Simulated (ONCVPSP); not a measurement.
# Building the ONCV potential for chromium (PBEsol, scalar-relativistic).

Input for ONCVPSP 4.0.1:

```
# ATOM AND REFERENCE CONFIGURATION
# atsym  z   nc   nv     iexc    psfile
  Cr 24.00    5    2  -116133      upf
#
#   n    l    f
    1    0    2.00
    2    0    2.00
    2    1    6.00
    3    0    2.00
    3    1    6.00
    3    2    5.00
    4    0    0.75
#
# PSEUDOPOTENTIAL AND OPTIMIZATION
# lmax
    2
#
#   l,   rc,      ep,       ncon, nbas, qcut
    0    2.60    0.00    4    8    2.00
    1    2.40    0.07    4    8    3.00
    2    1.60    0.00    3    7    7.70
#
# LOCAL POTENTIAL
# lloc, lpopt,  rc(5),   dvloc0
    4    4    1.55    0.00
#
# VANDERBILT-KLEINMAN-BYLANDER PROJECTORs
# l, nproj, debl
    0    3    1.60
    1    2    0.60
    2    2    1.00
#
# MODEL CORE CHARGE
# icmod, fcfact, rcfact
    0    0.00    0.00
#
# LOG DERIVATIVE ANALYSIS
# epsh1, epsh2, depsh
   -2.00    5.00    0.02
#
# OUTPUT GRID
# rlmax, drl
    6.00    0.01
#
# TEST CONFIGURATIONS
# ncnf
    4
# nvcnf
#   n    l    f
    2
    3    2    5.00
    4    0    1.00
#
    2
    3    2    5.00
    4    0    0.00
#
    2
    3    2    4.00
    4    0    0.00
#
    2
    3    2    6.00
    4    0    0.00
#
```

Command:

```bash
oncvpsp.x < Cr.dat > Cr.out
```

Output (shortened: citation, most of the input echo, consistency checks and plot data are left out):

```
[... start of the log left out ...]
      PS_ref= -9.37473673D+00  PS_tst= -9.41797262D+00  dif= -4.32D-02
      PSP excitation error= -1.09D-05

Test configuration 2

   n   l     f        eae           eps        diff
   1   0  2.0000 -216.13529361
   2   0  2.0000  -24.73424801
   2   1  6.0000  -20.83786298
   3   0  2.0000   -2.96636522
   3   1  6.0000   -1.92297685
   3   2  5.0000   -0.36175879   -0.36066391    1.09D-03

    Total energies and differences
      AE_ref= -1.04940967D+03  AE_tst= -1.04920031D+03  dif=  2.09D-01
      PS_ref= -9.37473673D+00  PS_tst= -9.16561508D+00  dif=  2.09D-01
      PSP excitation error=  2.34D-04

Test configuration 3

   n   l     f        eae           eps        diff
   1   0  2.0000 -216.65984857
   2   0  2.0000  -25.27416270
   2   1  6.0000  -21.37622588
   3   0  2.0000   -3.48680026
   3   1  6.0000   -2.43692961
   3   2  4.0000   -0.83838043   -0.83888542   -5.05D-04

    Total energies and differences
      AE_ref= -1.04940967D+03  AE_tst= -1.04861178D+03  dif=  7.98D-01
      PS_ref= -9.37473673D+00  PS_tst= -8.57781188D+00  dif=  7.97D-01
      PSP excitation error=  9.64D-04

Test configuration 4

sratom123: lschfb convergence ERROR n,l,iter=   3   2   4
```

The run stopped because the all-electron bound-state solver failed for one shell.

The run took about 3.1 s on one core of a shared server CPU.
